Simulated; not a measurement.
Reaction (substitution at a C–Si bond): `BN([SiH3])[SiH2]C` + `NCBO` → `COBCN` + `BN([SiH3])[SiH3]`

Program: an electronic-structure code. Geometries: PBE0-D4/def2-TZVP. ΔE: electronic, gas phase. CBS: MP2 limit from def2 TZ/QZ plus the TZ coupled-cluster correction, frozen cores. This one scheme is used for every species. DFT in def2-TZVPP. B3LYP here is the variant with VWN-RPA as its local correlation; programs differ in this. One conformer a species, not always the lowest.

`BN([SiH3])[SiH2]C`:

Cartesian coordinates in Å:
```
B 1.327 -0.303 -1.278
N 0.719 0.230 -0.126
Si 0.990 1.879 0.393
Si -0.356 -0.814 0.798
C -1.936 -1.142 -0.125
H 1.107 -1.447 -1.580
H 2.053 0.370 -1.953
H 1.699 1.900 1.699
H 1.796 2.579 -0.634
H -0.318 2.564 0.571
H 0.348 -2.084 1.109
H -0.639 -0.097 2.073
H -2.461 -0.208 -0.340
H -1.730 -1.647 -1.072
H -2.601 -1.780 0.463
```

`NCBO`:

Cartesian coordinates in Å:
```
N -0.444 -1.159 -0.047
C -0.541 0.249 0.365
B 0.728 1.038 -0.152
O 1.738 0.307 -0.657
H -0.858 -1.291 -0.961
H -0.934 -1.775 0.587
H -0.507 0.297 1.461
H -1.488 0.732 0.090
H 0.846 2.230 -0.093
H 1.460 -0.628 -0.593
```

`COBCN`:

Cartesian coordinates in Å:
```
C 1.810 -1.181 -1.179
O 0.657 -0.376 -1.057
B 0.115 -0.070 0.135
C -1.200 0.784 0.171
N -1.454 1.371 1.481
H 1.566 -2.064 -1.773
H 2.586 -0.615 -1.697
H 2.181 -1.494 -0.199
H 0.632 -0.491 1.143
H -2.011 0.126 -0.197
H -1.121 1.582 -0.577
H -2.388 1.757 1.540
H -1.374 0.672 2.208
```

`BN([SiH3])[SiH3]`:

Cartesian coordinates in Å:
```
B -0.848 1.394 0.341
N -0.153 0.207 0.036
Si -0.800 -1.007 -1.048
Si 1.416 -0.021 0.791
H -1.923 1.611 -0.141
H -0.346 2.186 1.093
H -0.926 -2.304 -0.334
H -2.126 -0.555 -1.528
H 0.124 -1.202 -2.196
H 1.284 -0.043 2.268
H 2.348 1.062 0.392
H 1.950 -1.328 0.324
```

```tsv
level	ΔE (kcal/mol)	difference from CCSD(T)/CBS
PBE0-D4	28.5	0.3
B3LYP-D4	26.6	-1.6
ωB97M-V	28.3	0.1
B2PLYP	26.6	-1.6
PBE0	27.8	-0.4
MP2/def2-TZVPP	29.4	1.2
SCS-MP2/def2-TZVPP	26.8	-1.4
CCSD(T)/def2-TZVPP	27.5	-0.7
HF/def2-QZVPP	21.4	-6.8
SCS-MP2/def2-QZVPP	27.1	-1.1
CCSD(T)/CBS	28.2	0
```

Largest T1 diagnostic among the species: 0.013.

In def2-TZVPP, CCSD(T) changes the Hartree–Fock value by +5.9 kcal/mol (the triples alone add +0.7 kcal/mol) and MP2 changes it by +7.8 kcal/mol. The D4 term adds +1.3 kcal/mol with B3LYP and +0.7 kcal/mol with PBE0; it sums over pairs of atoms, weighted by their polarisabilities, and B3LYP, whose exchange is more repulsive, gets the larger term.

CCSD(T)/CBS has its own doubt, a few kJ/mol and more with outer-core shells, so smaller differences from it don't rank the levels.

Wall times of runs on species here (10 to 15 atoms): PBE0-D4/def2-TZVPP single point (4 runs), 2.5 to 4.5 s each on 2 to 4 threads, plus one NVIDIA H100 GPU for one of the runs; B97M-V/def2-TZVPP single point (2 runs), 3.6 to 16 s each on 2 to 4 threads, plus one NVIDIA H100 GPU for one of the runs; MP2/def2-QZVPP single point (3 runs), 3.6 to 33 s each on 2 to 4 threads, plus one NVIDIA H100 GPU for one of the runs; PBE0-D4/def2-TZVP vibrational analysis (2 runs), 90 s to 3.5 min each on 2 to 4 threads, plus one NVIDIA H100 GPU for one of the runs. They ran on various AMD EPYC and Arm Neoverse processors. The hosts and some GPUs were shared, and the program was a development build.
